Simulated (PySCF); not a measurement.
C7H8O2S: calculation and literature

Numbering as in the mapped SMILES `[CH3:1][S:2](=[O:3])(=[O:4])[c:5]1[cH:6][cH:7][cH:8][cH:9][cH:10]1`. Hydrogens are named by the atom that carries them.

Published estimates (parent shift plus substituent increments) and measurements: δ ¹³C C8 133.6; C7/C9 129.3; C6/C10 127.1; δ ¹H H(C6)/H(C10) 8.04; H(C8) 7.75; H(C7)/H(C9) 7.71 ppm (estimated from measurements, as parent shift plus tabulated substituent increment; solution, not stated per compound (mostly CDCl3 or CCl4); Pretsch, Buehlmann, Badertscher, Structure Determination of Organic Compounds, 4th ed. (2009)).
δ ³³S S2 -20.0 ppm (measured; solution, DMSO-d6/CDCl3; I. P. Gerothanassis, L. B. Krivdin, Molecules 29 (2024) 3301).
δ ³³S S2 -17.0 ppm (measured; liquid, neat; I. P. Gerothanassis, L. B. Krivdin, Molecules 29 (2024) 3301).

Averaged over atoms made equivalent by symmetry, fast rotation or ring inversion, single conformer, relativity neglected, gas phase. PBE0/pcSseg-1 with gauge-including orbitals; structure optimised with GFN2-xTB; PySCF 2.14.

(1) Set the calculated values beside the experiment.

(2) How far are the unscaled ¹³C shifts from the references?

(3) How far are the unscaled ¹H shifts from the references?

Answers

(1) 
Reference values: estimated from measurements, as parent shift plus tabulated substituent increment (solution, not stated per compound (mostly CDCl3 or CCl4); Pretsch, Buehlmann, Badertscher, Structure Determination of Organic Compounds, 4th ed. (2009)).
```
       atoms  quantity  reference  computed  computed, scaled
          C8     δ ¹³C      133.6     138.9             133.2
       C7/C9     δ ¹³C      129.3     134.5             128.9
      C6/C10     δ ¹³C      127.1     133.0             127.4
H(C6)/H(C10)      δ ¹H       8.04      8.17              7.80
       H(C8)      δ ¹H       7.75      7.90              7.54
 H(C7)/H(C9)      δ ¹H       7.71      7.85              7.50
```

Reference values: measured (solution, DMSO-d6/CDCl3; I. P. Gerothanassis, L. B. Krivdin, Molecules 29 (2024) 3301).
```json
{"atoms": "S2", "quantity": "δ ³³S vs (NH4)2SO4 in D2O (sulfate scale)", "reference": "-20.0", "computed": "–", "computed, scaled": "-41.8"}
```

Reference values: measured (liquid, neat; I. P. Gerothanassis, L. B. Krivdin, Molecules 29 (2024) 3301).
| atoms | quantity | reference | computed | computed, scaled |
| --- | --- | --- | --- | --- |
| S2 | δ ³³S vs (NH4)2SO4 in D2O (sulfate scale) | -17.0 | – | -41.8 |

Computed shifts are σ(ref) − σ with the named reference compound (TMS for H and C) calculated as an isolated molecule at the same level. The measured values may be among those fitted. Empirical linear scaling, fitted to shifts measured mostly in CDCl3 for H and C (δ vs TMS): ¹³C: δ = 179.97 − 0.974σ (rms 2.1 ppm, 958 shifts, 2.3 ppm with the 13 outliers that the fit left out); ¹H: δ = 30.01 − 0.943σ (rms 0.17 ppm, 504 shifts, 0.18 ppm with the 4 outliers that the fit left out); ³³S: δ = 158.28 − 0.937σ (rms 33.3 ppm, 20 shifts vs sulfate, solution or neat liquid). Occasional misses reach two or three times the rms, and more in compound classes unlike the fitted ones.

(2) Mean signed difference +5.47 ppm, mean absolute 5.47 ppm over 3 comparisons; the largest is +5.9 ppm at C6/C10 (aromatic CH).

(3) Mean signed difference +0.14 ppm, mean absolute 0.14 ppm over 3 comparisons; the largest is +0.15 ppm at H(C8) (hydrogen on an aromatic CH).

Timing: the PBE0/pcSseg-1 NMR shielding run behind this (18 atoms in its input) needed 48 s (wall time) on one thread (processor not recorded).
